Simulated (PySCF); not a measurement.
Ga2(mu-F)2(H)4 (F2Ga2H4), SMILES [F][GaH2].[F][GaH2] (of the two monomers; the molecule is their bridged dimer), neutral, multiplicity 1. Atoms are numbered in the order given.

```xyz
8

Ga     0.0000     0.0000     1.5097
Ga     0.0000     0.0000    -1.5097
F      0.0000     1.2413     0.0000
H      1.4386     0.0000     2.1033
H     -1.4386     0.0000     2.1033
F      0.0000    -1.2413     0.0000
H      1.4386     0.0000    -2.1033
H     -1.4386     0.0000    -2.1033
```

Geometry optimised at B3LYP-D3(BJ)/def2-SVP. The isomer is the one that the SMILES or the coordinates give; other isomers of the formula were not compared.

The numbers are results of B3LYP-D3(BJ)/def2-SVP (PySCF), not measurements.

Frequencies are harmonic and unscaled.

Computed harmonic wavenumbers and intensities:
```json
[
 {"mode": "1", "ν (cm⁻¹)": "87", "IR (km/mol)": "1.2", "moving atoms (share of kinetic energy)": "F 67 %, H 18 %, Ga 15 %"},
 {"mode": "2", "ν (cm⁻¹)": "222", "IR (km/mol)": "0.0", "moving atoms (share of kinetic energy)": "Ga 85 %, F 12 %"},
 {"mode": "3", "ν (cm⁻¹)": "326", "IR (km/mol)": "0.0", "moving atoms (share of kinetic energy)": "F 75 %, Ga 19 %"},
 {"mode": "4", "ν (cm⁻¹)": "401", "IR (km/mol)": "0.0", "moving atoms (share of kinetic energy)": "H 100 %"},
 {"mode": "5", "ν (cm⁻¹)": "406", "IR (km/mol)": "37.8", "moving atoms (share of kinetic energy)": "F 78 %, Ga 19 %"},
 {"mode": "6", "ν (cm⁻¹)": "434", "IR (km/mol)": "0.0", "moving atoms (share of kinetic energy)": "H 88 %, F 12 %"},
 {"mode": "7", "ν (cm⁻¹)": "456", "IR (km/mol)": "340.2", "moving atoms (share of kinetic energy)": "F 76 %, Ga 23 %"},
 {"mode": "8", "ν (cm⁻¹)": "480", "IR (km/mol)": "0.0", "moving atoms (share of kinetic energy)": "H 95 %"},
 {"mode": "9", "ν (cm⁻¹)": "482", "IR (km/mol)": "0.0", "moving atoms (share of kinetic energy)": "F 86 %, Ga 13 %"},
 {"mode": "10", "ν (cm⁻¹)": "541", "IR (km/mol)": "126.7", "moving atoms (share of kinetic energy)": "H 82 %, F 12 %"},
 {"mode": "11", "ν (cm⁻¹)": "677", "IR (km/mol)": "0.0", "moving atoms (share of kinetic energy)": "H 89 %, F 10 %"},
 {"mode": "12", "ν (cm⁻¹)": "696", "IR (km/mol)": "242.9", "moving atoms (share of kinetic energy)": "H 95 %"},
 {"mode": "13", "ν (cm⁻¹)": "718", "IR (km/mol)": "217.7", "moving atoms (share of kinetic energy)": "H 96 %"},
 {"mode": "14", "ν (cm⁻¹)": "736", "IR (km/mol)": "0.0", "moving atoms (share of kinetic energy)": "H 97 %"},
 {"mode": "15", "ν (cm⁻¹)": "2009", "IR (km/mol)": "92.8", "moving atoms (share of kinetic energy)": "H 100 %"},
 {"mode": "16", "ν (cm⁻¹)": "2014", "IR (km/mol)": "0.0", "moving atoms (share of kinetic energy)": "H 100 %"},
 {"mode": "17", "ν (cm⁻¹)": "2026", "IR (km/mol)": "0.0", "moving atoms (share of kinetic energy)": "H 98 %"},
 {"mode": "18", "ν (cm⁻¹)": "2029", "IR (km/mol)": "401.0", "moving atoms (share of kinetic energy)": "H 98 %"}
]
```
